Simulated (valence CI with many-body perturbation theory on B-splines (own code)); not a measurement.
Hyperfine factors and g values of Fm LXIX

Calculated by configuration interaction combined with many-body perturbation theory (CI+MBPT): four valence electrons over a frozen Dirac-Fock core [Ar] 3d10, a basis of 11 s, 11 p, 9 d, 7 f, 5 g, 2 h, 1 i functions for each j, with the one-electron correlation potential Σ1 (screened to all orders), the two-electron term Σ2, the three-electron term Σ3, Breit, model QED; selected single and double excitations, second order for the rest (own B-spline code, finite nucleus).

The last digits are not significant, and no measured levels were compared; by estimate large intervals hold to a few tenths of a per cent, small ones and those within an open d or f shell to about a per cent.

A/g_I is the dipole constant over the nuclear g factor μ/I (μ in nuclear magnetons, uniformly magnetised nucleus), B/Q the quadrupole constant per barn. Both hold the static response of the core; the bare values leave it out. Large factors of s and p1/2 electrons are usually good to 5 to 10 %; those of open d and f shells near neutrality can be off by tens of per cent, and small factors of p3/2, d and f electrons come from cancelling terms and can be off by a factor of two or in sign, in half-filled shells by more. B is blank for J = 1/2, where it vanishes, and for nearly pure S terms. Energies count from the lowest level. Levels with J = 0 are left out.

Levels are named by their leading jj configuration (3d3/2^4 stands for four electrons in 3d with j = 3/2), which in mixed levels can hold well under half, so a name can repeat and another be missing. Letters in brackets count levels of one name in rising energy.

| Level | E (eV) | g | A/g_I (MHz) | A/g_I bare | B/Q (MHz/b) | B/Q bare |
| --- | --- | --- | --- | --- | --- | --- |
| (4s^2 4p1/2 4p3/2) J=1 | 488.0 | 1.491 | -626000 | -614000 | 218000 | 213000 |
| (4s^2 4p1/2 4p3/2) J=2 | 494.3 | 1.159 | 1010000 | 988000 | 417000 | 407000 |
| (4s 4p1/2^2 4p3/2) J=2 | 660.5 | 1.508 | 2440000 | 2370000 | 421000 | 412000 |
| (4s 4p1/2^2 4p3/2) J=1 | 682.1 | 1.113 | -2000000 | -1950000 | 238000 | 233000 |
| (4s^2 4p1/2 4d3/2) J=2 | 736.0 | 0.753 | 947000 | 927000 | 90600 | 89700 |
| (4s^2 4p1/2 4d3/2) J=1 | 766.0 | 0.842 | -813000 | -790000 | 45500 | 45000 |
| (4s^2 4p1/2 4d5/2) J=2 | 848.4 | 1.282 | -506000 | -492000 | 60600 | 59600 |
| (4s^2 4p1/2 4d5/2) J=3 | 850.2 | 1.103 | 611000 | 598000 | 65900 | 65000 |
| (4s 4p1/2^2 4d3/2) J=1 | 910.4 | 0.465 | -2180000 | -2120000 | 40300 | 39900 |
| (4s 4p1/2^2 4d3/2) J=2 | 916.7 | 1.112 | 2360000 | 2300000 | 78200 | 77500 |
| (4s^2 4p3/2^2) J=2 | 987.3 | 1.318 | 195000 | 188000 | 19200 | 18800 |
| (4s 4p1/2^2 4d5/2) J=3 | 1018.7 | 1.333 | 1550000 | 1510000 | 66400 | 65400 |
| (4s 4p1/2^2 4d5/2) J=2 | 1031.2 | 1.037 | -1470000 | -1430000 | 53000 | 52300 |
| (4s^2 4p1/2 4f5/2) J=3 | 1112.7 | 0.815 | 593000 | 581000 | 24500 | 21900 |
| (4s^2 4p1/2 4f5/2) J=2 | 1122.8 | 0.877 | -557000 | -540000 | 12600 | 10700 |
| (4s 4p1/2 4p3/2^2) J=2 [a] | 1140.6 | 1.551 | 1470000 | 1430000 | 61800 | 60400 |
| (4s^2 4p1/2 4f7/2) J=3 | 1149.2 | 1.194 | -396000 | -385000 | 15000 | 11500 |
| (4s^2 4p1/2 4f7/2) J=4 | 1149.7 | 1.075 | 445000 | 436000 | 13300 | 9420 |
| (4s 4p1/2 4p3/2^2) J=3 | 1154.9 | 1.319 | 2220000 | 2160000 | 7020 | 6980 |
| (4s 4p1/2 4p3/2^2) J=1 [a] | 1175.9 | 1.301 | 2350000 | 2290000 | -301000 | -294000 |
| (4s 4p1/2 4p3/2^2) J=2 [b] | 1177.2 | 1.084 | 4040 | 2350 | -31600 | -31000 |
| (4s 4p1/2 4p3/2^2) J=1 [b] | 1179.8 | 1.334 | 1060000 | 1030000 | 242000 | 236000 |
| (4s^2 4p3/2 4d3/2) J=2 | 1249.3 | 1.050 | 90700 | 88600 | -12500 | -12200 |
| (4s^2 4p3/2 4d3/2) J=3 | 1251.3 | 1.073 | 166000 | 163000 | 498000 | 488000 |
| (4s^2 4p3/2 4d3/2) J=1 | 1252.4 | 1.090 | 182000 | 178000 | -206000 | -202000 |
| (4s 4p1/2^2 4f5/2) J=2 | 1288.3 | 0.644 | -1510000 | -1470000 | 6150 | 4410 |
| (4s 4p1/2^2 4f5/2) J=3 | 1290.6 | 1.055 | 1520000 | 1490000 | 10400 | 8230 |
| (4s 4p1/2^2 4f7/2) J=4 | 1321.3 | 1.249 | 1160000 | 1140000 | 2800 | -859 |
| (4s 4p1/2^2 4f7/2) J=3 | 1327.2 | 1.011 | -1110000 | -1080000 | 2010 | -1210 |
| (4s^2 4p3/2 4d5/2) J=4 | 1330.2 | 1.240 | 97200 | 95000 | 522000 | 510000 |
| (4s^2 4p3/2 4d5/2) J=2 | 1339.1 | 1.220 | 62400 | 62200 | -286000 | -279000 |
| (4p1/2^2 4p3/2^2) J=2 | 1348.2 | 1.304 | 262000 | 254000 | 23800 | 23300 |
| (4s^2 4p3/2 4d5/2) J=3 | 1356.2 | 1.211 | 105000 | 103000 | -31700 | -30400 |
| (4s^2 4p3/2 4d5/2) J=1 | 1361.7 | 1.071 | -44700 | -39000 | 68000 | 66700 |
| (4s 4p1/2 4p3/2 4d3/2) J=1 [a] | 1384.1 | 1.111 | 842000 | 820000 | -201000 | -197000 |

The calculation behind this took 3.5 min of wall time on one thread of Arm Neoverse V1. The host was shared with other jobs, which can slow a run.
